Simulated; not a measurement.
Species: the mendelevium ion Md+. Configuration: [Rn] 5f12 6d0.5 7s1 7p0.5 (fractional occupations, a model configuration). Method: Dirac Kohn-Sham, PBE, spin-unpolarised, spherical densities, point nucleus; open shells are shared between the two j in proportion to 2j + 1; computed with a radial shooting solver on a logarithmic mesh with Libxc functionals.

Normalised radial functions P(r) = r R(r) (large component), r in bohr:

r,5f7/2,6d3/2,6d5/2
0.000815,0.0000,0.0000,0.0000
0.001131,0.0000,0.0000,0.0000
0.001571,0.0000,0.0001,0.0000
0.00218,0.0000,0.0002,0.0001
0.003027,0.0000,0.0004,0.0001
0.004202,0.0000,0.0007,0.0003
0.005833,0.0000,0.0016,0.0008
0.008097,0.0001,0.0033,0.0019
0.01124,0.0003,0.0071,0.0046
0.0156,0.0011,0.0146,0.0102
0.02166,0.0034,0.0289,0.0218
0.03007,0.0102,0.0536,0.0429
0.04174,0.0285,0.0894,0.0755
0.05794,0.0728,0.1265,0.1125
0.08044,0.1649,0.1346,0.1277
0.1117,0.3179,0.0703,0.0789
0.155,0.4920,-0.0710,-0.0479
0.2152,0.5510,-0.1856,-0.1674
0.2987,0.3159,-0.1113,-0.1226
0.4147,-0.2321,0.1422,0.1059
0.5756,-0.8115,0.2899,0.2709
0.7991,-1.0517,0.0941,0.1259
1.109,-0.8956,-0.3056,-0.2388
1.54,-0.5729,-0.6069,-0.5483
2.138,-0.2881,-0.6667,-0.6462
2.968,-0.1132,-0.5308,-0.5491
4.119,-0.0328,-0.3156,-0.3512
5.719,-0.0060,-0.1283,-0.1558
7.939,-0.0006,-0.0312,-0.0424
11.02,0.0000,-0.0037,-0.0057
15.3,0.0000,-0.0002,-0.0003

5f7/2: eigenvalue -17.355 eV, 1 radial node at r = 0.366 bohr, <r> = 1.06 bohr, 90 % of the charge inside 1.70 bohr. 6d3/2: eigenvalue -9.047 eV, 3 radial nodes at r = 0.133, 0.349, 0.868 bohr, <r> = 2.57 bohr, 90 % of the charge inside 4.01 bohr. 6d5/2: eigenvalue -8.194 eV, 3 radial nodes at r = 0.139, 0.362, 0.904 bohr, <r> = 2.75 bohr, 90 % of the charge inside 4.30 bohr.

Time and hardware: the run behind this took 0.28 s of wall time on one thread (processor not recorded).
